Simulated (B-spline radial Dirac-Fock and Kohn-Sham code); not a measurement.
**Core-hole lifetimes of Pu⁶⁺**

System: Pu⁶⁺, [Xe] 4f14 5d10 5f3 6s2 6p5.

These are calculated numbers from an atomic code on a B-spline grid; the model is independent-particle radiative and Coulomb Auger rates from relativistic LDA hole-state orbitals, with Dirac-Fock energies.

Partial widths are in eV. Coster-Kronig decay leaves a hole in the same principal shell; its rates are the weakest part of the model, often 1.5 to 2.5 times too large and more for N holes. Holes without an open Auger channel, or with an unreliable SCF state, are not listed.

| hole | radiative | Auger | Coster-Kronig | total | fluorescence yield | lifetime (fs) |
| --- | --- | --- | --- | --- | --- | --- |
| K | 99.0 | 2.13 | 0 | 101 | 0.979 | 0.00651 |
| L1 | 2.75 | 2.28 | 11.6 | 16.6 | 0.166 | 0.0397 |
| L2 | 4.72 | 3.13 | 2.55 | 10.4 | 0.454 | 0.0633 |
| L3 | 3.96 | 4.70 | 0 | 8.66 | 0.457 | 0.0760 |
| M1 | 0.132 | 1.70 | 17.6 | 19.4 | 0.00682 | 0.0339 |
| M2 | 0.143 | 1.80 | 13.0 | 15.0 | 0.00955 | 0.0439 |
| M3 | 0.160 | 2.55 | 8.39 | 11.1 | 0.0144 | 0.0593 |
| M4 | 0.207 | 3.48 | 0.0654 | 3.75 | 0.0552 | 0.176 |
| M5 | 0.191 | 3.73 | 0 | 3.92 | 0.0488 | 0.168 |
| N1 | 0.00796 | 0.468 | 9.93 | 10.4 | 0.000765 | 0.0633 |
| N2 | 0.00985 | 0.503 | 8.49 | 9.01 | 0.00109 | 0.0731 |
| N3 | 0.00700 | 0.573 | 6.48 | 7.06 | 0.000992 | 0.0933 |
| N4 | 0.00459 | 0.690 | 4.95 | 5.64 | 0.000814 | 0.117 |
| N5 | 0.00352 | 0.779 | 4.49 | 5.27 | 0.000668 | 0.125 |
| N6 | 0.000154 | 0.219 | 0 | 0.219 | 0.000705 | 3.01 |
| N7 | 0.000140 | 0.183 | 0 | 0.183 | 0.000764 | 3.60 |
